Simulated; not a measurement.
All-electron atom: Cn in [Rn] 5f14 6d10 7s2 (a chosen configuration; the ground configuration is not known). All-electron calculation, scalar-relativistic Kohn-Sham, PBE, spin-unpolarised, spherical densities, point nucleus; hard spherical wall at 8 bohr. Program: a radial shooting solver on a logarithmic mesh with Libxc functionals.

Radial electron density D(r) = 4 pi r^2 rho(r):

r (bohr),D(r) (e/bohr)
0.0006109,44.60
0.0008346,60.53
0.00114,80.55
0.001545,103.7
0.002111,129.7
0.002884,154.5
0.00394,172.6
0.005383,177.9
0.007354,168.1
0.01005,151.6
0.01362,149.1
0.0186,178.5
0.02541,223.5
0.03472,230.8
0.04743,193.9
0.06479,195.9
0.08852,233.9
0.12,193.4
0.1639,160.9
0.2239,180.6
0.3059,109.6
0.4179,73.56
0.5709,70.75
0.7799,41.09
1.057,23.64
1.444,13.53
1.973,6.531
2.695,2.434
3.682,0.5787
5.03,0.07316
6.872,0.002806

D(r) has 5 maxima, at r = 0.00513, 0.0308, 0.0907, 0.213, 0.490 bohr, and minima at 0.0122, 0.0552, 0.154, 0.405 bohr, inside which lie 1.78, 10.50, 30.16, 62.78 electrons.

Run time: the run behind this needed 0.21 s on one thread (processor not recorded).
